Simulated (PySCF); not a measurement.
**Correlation energy of At⁺ (astatine, charge +1)**

[Xe] 4f14 5d10 6s1 6p4 7s1, high-spin 5P determinant (an excited configuration). Calculation: PySCF 2.14, in aug-cc-pVQZ-PP with one added diffuse shell each of s, p, d, f, g type with ECP60MDF (8s8p6d4f3g, 117 functions); scalar relativity through the core potential. Frozen: 5s2 5p6 5d10; 6 electrons correlated.

MP2 pair energies summed by pair of shells (mhartree):

```
 pair  energy  share (%)
6p-6p  -56.62       62.2
6p-7s  -24.97       27.4
6s-6p   -9.07       10.0
6s-7s   -0.38        0.4
```

Total MP2 correlation energy: -91.03 mhartree.

Same-spin part -25.77 and opposite-spin part -65.26 mhartree; SCS-MP2 scales them by 1/3 and 6/5 to -86.90 mhartree.

Spin-orbit coupling is strong in this species, so the high-spin LS determinant is a model state.
